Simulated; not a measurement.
The numbers below are computed, except where a source is named.
Pu9+, configuration [Hg] 5f2.75 6p2 7p0.25 (fractional occupations, a model configuration). Level of theory: scalar-relativistic Kohn-Sham, LDA (Slater exchange, Perdew-Wang correlation), spin-polarised, spherical densities, point nucleus; open shells are filled with parallel spins first (spin-orbit coupling, left out, can overturn this in heavy ions) (a radial shooting solver on a logarithmic mesh with Libxc functionals). Some entries of the table are withheld. Estimate them.

| orbital | occ. | eigenvalue (hartree) | <r> (bohr) |
|---|---|---|---|
| 1s up | 1 | -4500.113 | 0.01321 |
| 1s down | 1 | -4500.108 | 0.01321 |
| 2s up | 1 | -852.3469 | 0.05545 |
| 2s down | 1 | -852.3433 | 0.05545 |
| 2p up | 3 | -703.1591 | 0.05201 |
| 2p down | 3 | -703.1544 | 0.05201 |
| 3s up | 1 | -220.3217 | 0.1431 |
| 3s down | 1 | -220.3045 | 0.1431 |
| 3p up | 3 | -179.1616 | 0.1480 |
| 3p down | 3 | -179.1435 | 0.1479 |
| 3d up | 5 | -144.7470 | 0.1347 |
| 3d down | 5 | -144.7320 | 0.1347 |
| 4s up | 1 | -60.40203 | 0.3092 |
| 4s down | 1 | -60.38675 | 0.3092 |
| 4p up | 3 | -46.97163 | 0.3342 |
| 4p down | 3 | -46.95675 | 0.3342 |
| 4d up | 5 | -33.91469 | 0.3462 |
| 4d down | 5 | -33.89849 | 0.3462 |
| 4f up | 7 | -20.22022 | 0.3402 |
| 4f down | 7 | -20.19969 | 0.3400 |
| 5s up | 1 | -17.25322 | 0.6369 |
| 5s down | 1 | -17.19448 | 0.6360 |
| 5p up | 3 | -13.01900 | 0.7165 |
| 5p down | 3 | -12.94695 | 0.7149 |
| 5d up | 5 | -8.66672 | 0.8275 |
| 5d down | 5 | -8.57746 | 0.8242 |
| 6s up | 1 | (1) | 1.297 |
| 6s down | 1 | (2) | 1.296 |
| 6p up | 2 | -4.94067 | 1.491 |
| 6p down | 0 | -4.80368 | 1.497 |
| 5f up | 2.75 | -4.58672 | (3) |
| 5f down | 0 | -4.46946 | (4) |
| 7p up | 0.25 | -2.63161 | 2.648 |
| 7p down | 0 | -2.57008 | 2.684 |

Answer. 
(1) 6s up eigenvalue (hartree): -6.18926
(2) 6s down eigenvalue (hartree): -6.05068
(3) 5f up <r> (bohr): 1.086
(4) 5f down <r> (bohr): 1.079

Timing: the calculation behind this took 0.55 s on one thread (processor not recorded).
